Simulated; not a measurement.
Consider the ligand exchange at the Sn–C bond: `NC#[C][SnH2][OH]` + `CNC` → `C[N](C)[SnH2][OH]` + `C#CN`.

Calculated with an electronic-structure code (gas phase, PBE0-D4/def2-TZVP geometries, no zero-point term in ΔE). CBS: MP2 limit from def2 TZ/QZ plus the TZ coupled-cluster correction, frozen cores. This one scheme is used for every species. Functionals use def2-TZVPP. B3LYP here is the variant with VWN-RPA as its local correlation; programs differ in this. def2 core potentials past Kr. For Sn outer-core shells are correlated without core-valence functions, which leaves a few kJ/mol of doubt a bond. Each species was taken in one conformer, which may not be the lowest.

```json
{"level": "PBE0-D4", "ΔE (kJ/mol)": "33.7", "difference from CCSD(T)/CBS": "7.8"}
{"level": "B3LYP-D4", "ΔE (kJ/mol)": "27.6", "difference from CCSD(T)/CBS": "1.7"}
{"level": "ωB97M-V", "ΔE (kJ/mol)": "31.3", "difference from CCSD(T)/CBS": "5.4"}
{"level": "r2SCAN", "ΔE (kJ/mol)": "33.5", "difference from CCSD(T)/CBS": "7.6"}
{"level": "B3LYP", "ΔE (kJ/mol)": "35.7", "difference from CCSD(T)/CBS": "9.8"}
{"level": "HF/def2-TZVPP", "ΔE (kJ/mol)": "46.2", "difference from CCSD(T)/CBS": "20.3"}
{"level": "MP2/def2-TZVPP", "ΔE (kJ/mol)": "31.8", "difference from CCSD(T)/CBS": "5.9"}
{"level": "SCS-MP2/def2-TZVPP", "ΔE (kJ/mol)": "33.6", "difference from CCSD(T)/CBS": "7.7"}
{"level": "MP2/def2-QZVPP", "ΔE (kJ/mol)": "27.2", "difference from CCSD(T)/CBS": "1.3"}
{"level": "HF/CBS(def2)", "ΔE (kJ/mol)": "45.0", "difference from CCSD(T)/CBS": "19.1"}
{"level": "CCSD(T)/CBS", "ΔE (kJ/mol)": "25.9", "difference from CCSD(T)/CBS": "0"}
```

Largest T1 diagnostic among the species: 0.014.

The D4 term adds −8.1 kJ/mol with B3LYP and −4.4 kJ/mol with PBE0; it sums over pairs of atoms, weighted by their polarisabilities, and B3LYP, whose exchange is more repulsive, gets the larger term. From PBE to PBE0 (25 % exact exchange), in def2-TZVPP and without D4, ΔE moves by +3.8 kJ/mol. In def2-TZVPP, CCSD(T) changes the Hartree–Fock value by −13.0 kJ/mol (the triples alone add −1.6 kJ/mol) and MP2 changes it by −14.4 kJ/mol.

CCSD(T)/CBS has its own doubt, a few kJ/mol and more with outer-core shells, so smaller differences from it don't rank the levels.

Wall-clock times of runs on species here (6 to 14 atoms): PBE0-D4/def2-TZVPP single point (4 runs), 0.6 to 2.2 s each on 2 to 4 threads, plus one NVIDIA H100 GPU for one of the runs; wB97M-V/def2-TZVPP single point (4 runs), 1.9 to 8 s each on 2 to 4 threads, plus one NVIDIA H100 GPU for one of the runs; PBE0-D4/def2-TZVP relaxation (4 runs), 4.1 to 59 s each on 2 to 4 threads, plus one NVIDIA H100 GPU for one of the runs; CCSD(T)/def2-QZVPP single point, 2.9 min on 2 threads. They ran on AMD EPYC 7R13 or Intel Xeon at 2.6 GHz (where recorded). Some hosts and some GPUs were shared, and the program was a development build.
